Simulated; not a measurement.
Gas-phase electronic energies from the program, PBE0-D4/def2-TZVP geometries. CCSD(T)/CBS adds triple-zeta CCSD(T) − MP2 to the extrapolated MP2 energy (def2 sets, frozen cores). Functionals use def2-TZVPP. One conformer a species, not always the lowest.

Reaction (ligand exchange at the Si–N bond): `C=CCN[SiH2]Cl` + `S[SiH](Cl)Cl` → `Cl[SiH2]S[SiH](Cl)Cl` + `C=CCN`

| level | ΔE (kcal/mol) |
| --- | --- |
| ωB97M-V | 2.8 |
| CCSD(T)/def2-TZVPP | 3.2 |

Problem. What does CCSD(T)/CBS give? (Best estimate.)

Solution. Computed: +2.1 kcal/mol. The listed levels differ from it by 0.7, 1.1 kcal/mol.

Largest T1 diagnostic among the species: 0.010.

In def2-TZVPP, CCSD(T) changes the Hartree–Fock value by −2.3 kcal/mol (the triples alone add −0.6 kcal/mol) and MP2 changes it by −3.1 kcal/mol. The D4 term adds −1.8 kcal/mol with B3LYP and −1.0 kcal/mol with PBE0; it sums over pairs of atoms, weighted by their polarisabilities, and B3LYP, whose exchange is more repulsive, gets the larger term.

B3LYP here is the variant with VWN-RPA as its local correlation; programs differ in this.

CCSD(T)/CBS has its own doubt, a few kJ/mol and more with outer-core shells, so smaller differences from it don't rank the levels.

Wall times of runs on species here (6 to 14 atoms): PBE0-D4/def2-TZVPP single point (4 runs), 1.9 to 17 s each on 2 threads, plus one NVIDIA H100 GPU for 2 of the runs; PBE0-D4/def2-TZVP vibrational analysis (2 runs), 68 to 86 s each on 2 threads. The processor was AMD EPYC 7R13 (where recorded). Some hosts and some GPUs were shared, so the times are rough. The program was a development build.
